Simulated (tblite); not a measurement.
C7H11BN2.
Atom-mapped SMILES: `[CH:1]#[C:2][C@H:3]1[CH2:4][NH:5][BH:6][N:7]1[CH2:8][CH:9]=[CH2:10]` (hydrogens: H11 on C1; H12 on C3; H13, H14 on C4; H15 on N5; H16 on B6; H17, H18 on C8; H19 on C9; H20, H21 on C10)

Computed with GFN2-xTB (tblite), gas phase: L-BFGS steps from a force-field or distance-geometry start until the largest atomic force falls under 0.01 eV/Å.

The end geometry, which sets the zero of energy:
```
atom  x, y, z in Å
C1     -0.8258    2.6921    0.5645
C2     -0.9621    1.5087    0.6832
C3     -1.1209    0.0663    0.8110
C4     -2.4248   -0.4147    0.1240
N5     -1.9692   -1.3353   -0.8924
B6     -0.5762   -1.4854   -0.8885
N7     -0.0635   -0.6783    0.1427
C8      1.3010   -0.4798    0.5636
C9      2.0240    0.5125   -0.3048
C10     3.1590    0.2623   -0.9285
H11    -0.7067    3.7300    0.4643
H12    -1.1279   -0.1753    1.8881
H13    -2.9697    0.4333   -0.3132
H14    -3.0911   -0.9095    0.8439
H15    -2.6664   -1.7501   -1.4835
H16     0.0480   -2.1741   -1.5890
H17     1.8266   -1.4398    0.5315
H18     1.3069   -0.1192    1.6017
H19     1.5280    1.4675   -0.4114
H20     3.6573   -0.6893   -0.8360
H21     3.6445    0.9950   -1.5509
```

Problem. These geometries come from the run, each turned onto the end geometry. Order them by energy, lowest first.
A.
```
atom  x, y, z in Å
C1     -1.3112    2.7017   -0.7119
C2     -0.9880    1.6519   -0.2334
C3     -0.7393    0.3989    0.4678
C4     -2.0725   -0.3697    0.6243
N5     -2.1256   -1.1426   -0.6256
B6     -0.8206   -1.3571   -1.1138
N7      0.0545   -0.5489   -0.3304
C8      1.2709   -1.0374    0.2665
C9      2.2895    0.0269    0.5857
C10     2.9675    0.7121   -0.3180
H11    -1.5423    3.6318   -1.1448
H12    -0.2123    0.6351    1.4033
H13    -2.9535    0.2594    0.7448
H14    -1.9820   -1.0308    1.5016
H15    -3.0063   -1.2086   -1.1012
H16    -0.5021   -2.1408   -1.9405
H17     1.6671   -1.7399   -0.4686
H18     1.0178   -1.5829    1.1971
H19     2.4759    0.1517    1.6428
H20     2.7837    0.5680   -1.3699
H21     3.7198    1.4381   -0.0552
```
B.
```
atom  x, y, z in Å
C1     -0.7996    2.6997    0.3648
C2     -0.9323    1.5269    0.5638
C3     -1.0919    0.0945    0.7827
C4     -2.4015   -0.4206    0.1311
N5     -1.9474   -1.3242   -0.9014
B6     -0.5569   -1.4944   -0.8832
N7     -0.0420   -0.6919    0.1511
C8      1.3129   -0.5521    0.6259
C9      2.0627    0.5429   -0.0837
C10     3.0217    0.3209   -0.9620
H11    -0.6824    3.7282    0.1912
H12    -1.0913   -0.0818    1.8720
H13    -2.9849    0.4107   -0.2853
H14    -3.0280   -0.9405    0.8700
H15    -2.6469   -1.7517   -1.4815
H16     0.0605   -2.2003   -1.5725
H17     1.8287   -1.5035    0.4696
H18     1.2951   -0.3394    1.7038
H19     1.7400    1.5500    0.1416
H20     3.3453   -0.6780   -1.2054
H21     3.5293    1.1217   -1.4725
```
C.
```
atom  x, y, z in Å
C1     -0.8281    2.7046    0.5775
C2     -0.9525    1.5182    0.6780
C3     -1.1157    0.0756    0.7992
C4     -2.4017   -0.3983    0.0733
N5     -1.9282   -1.3658   -0.8897
B6     -0.5367   -1.5203   -0.8477
N7     -0.0449   -0.6803    0.1668
C8      1.3125   -0.4820    0.6133
C9      2.0330    0.5359   -0.2280
C10     3.0628    0.2547   -1.0032
H11    -0.7159    3.7443    0.4853
H12    -1.1595   -0.1630    1.8769
H13    -2.9017    0.4488   -0.4169
H14    -3.1118   -0.8454    0.7822
H15    -2.6084   -1.7897   -1.4936
H16     0.1019   -2.2337   -1.5091
H17     1.8423   -1.4385    0.5571
H18     1.3061   -0.1485    1.6602
H19     1.6209    1.5354   -0.1941
H20     3.4760   -0.7400   -1.0561
H21     3.5408    1.0048   -1.6109
```
D.
```
atom  x, y, z in Å
C1     -0.4688    2.4684   -0.5566
C2     -0.6664    1.4661    0.0679
C3     -0.8993    0.1559    0.6636
C4     -2.3392   -0.3115    0.3365
N5     -2.1557   -1.2801   -0.7202
B6     -0.8092   -1.6396   -0.8610
N7     -0.0551   -0.8342    0.0083
C8      1.3489   -0.9174    0.3295
C9      2.0206    0.4191    0.4819
C10     2.7872    0.9659   -0.4421
H11    -0.2893    3.3556   -1.0874
H12    -0.7180    0.1862    1.7476
H13    -2.9641    0.5293    0.0155
H14    -2.8152   -0.7822    1.2108
H15    -2.9799   -1.6301   -1.1730
H16    -0.3854   -2.4895   -1.5321
H17     1.8315   -1.4776   -0.4754
H18     1.4804   -1.4890    1.2662
H19     1.8608    0.9133    1.4325
H20     2.9495    0.4832   -1.3940
H21     3.2576    1.9252   -0.2981
```
E.
```
atom  x, y, z in Å
C1     -0.5644    2.6545   -0.2119
C2     -0.7204    1.5300    0.1676
C3     -0.9395    0.1574    0.6147
C4     -2.3641   -0.3233    0.2280
N5     -2.1345   -1.4144   -0.6924
B6     -0.7721   -1.7036   -0.8350
N7     -0.0515   -0.7929   -0.0414
C8      1.3312   -0.8599    0.3654
C9      2.0324    0.4683    0.3276
C10     2.9149    0.8199   -0.5872
H11    -0.4181    3.6423   -0.5352
H12    -0.7942    0.1252    1.7070
H13    -2.9294    0.4918   -0.2409
H14    -2.9233   -0.6629    1.1127
H15    -2.9387   -1.8423   -1.1153
H16    -0.3086   -2.5603   -1.4731
H17     1.8267   -1.5608   -0.3098
H18     1.3959   -1.2618    1.3930
H19     1.7588    1.1616    1.1108
H20     3.2160    0.1543   -1.3789
H21     3.3741    1.7938   -0.5854
```

Solution. C (0.003 eV), B (0.009 eV), E (0.045 eV), D (0.093 eV), A (0.517 eV).

In the order of the answer:

```
step  E above end (eV)  largest force (eV/Å)  rms force component (eV/Å)  rms distance from end (Å)  rms bond change (Å)  bond most changed (Å)
 177             0.003                  0.02                       0.009                      0.108                0.000           N7–C8 +0.001
 155             0.009                  0.04                       0.011                      0.211                0.001          C8–H17 -0.001
  91             0.045                  0.09                       0.020                      0.749                0.002          C8–H18 +0.006
  58             0.093                  0.09                       0.036                      0.963                0.002          C8–H18 +0.006
   9             0.517                  0.46                       0.132                      1.202                0.010           C4–N5 +0.025
```

The cost below is that of the whole relaxation. Time: 2.2 s. Hardware: one thread of an Intel Xeon at 2.70 GHz, no GPU, on a shared host.
